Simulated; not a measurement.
Values are calculated unless marked as measured or tabulated.
The osmium ion Os2+, 74 electrons, occupied as [Xe] 4f14 5d4 6p2 (not the ground configuration).

Code: a radial shooting solver on a logarithmic mesh with Libxc functionals. Model: Dirac Kohn-Sham, PBE, spin-unpolarised, spherical densities, point nucleus; open shells are shared between the two j in proportion to 2j + 1.

Energy parts (eV):
total: -470212.32
kinetic: 533941.25
electron-nucleus: -1176441.26
Hartree: 181537.09
exchange-correlation: -9249.40

Orbitals (lengths in bohr, moments of r in powers of bohr; <r^-3> diverges for s and p1/2):
orbital      occ.  eigenvalue (eV)  <r^-3>  small-component weight
1s1/2           2        -73797.30       -                8.27e-02
2s1/2           2        -12865.44       -                1.88e-02
2p1/2           2        -12316.84       -                1.89e-02
2p3/2           4        -10785.42   17910                1.69e-02
3s1/2           2        -3014.592       -                6.23e-03
3p1/2           2        -2769.644       -                6.17e-03
3p3/2           4        -2435.666    4098                5.61e-03
3d3/2           4        -2026.237   711.4                5.50e-03
3d5/2           6        -1953.906   599.2                5.34e-03
4s1/2           2        -657.6124       -                2.07e-03
4p1/2           2        -554.8845       -                1.98e-03
4p3/2           4        -476.4436   963.7                1.77e-03
4d3/2           4        -308.1155   148.0                1.57e-03
4d5/2           6        -293.5886   121.9                1.51e-03
5s1/2           2        -118.1097       -                4.93e-04
5p1/2           2         -86.1912       -                4.16e-04
4f5/2           6         -80.5516   23.64                1.12e-03
4f7/2           8         -77.7419   22.50                1.10e-03
5p3/2           4         -73.6242   152.4                3.58e-04
5d3/2         1.6         -30.9276   13.91                2.05e-04
5d5/2         2.4         -29.5953   11.25                1.95e-04
6p1/2    0.666667         -18.0666       -                6.54e-05
6p3/2     1.33333         -16.4593   19.79                5.75e-05

The highest occupied level is 6p3/2 at -16.459 eV. Summed over all electrons, <r^2> = 54.48 bohr^2, which gives a Langevin (diamagnetic) susceptibility term of -43.1 x 10^-6 cm^3/mol. The density falls to 0.001 e/bohr^3 at r = 4.47 bohr.

Cost: the run behind this took 0.21 s (wall time) on one thread (processor not recorded).
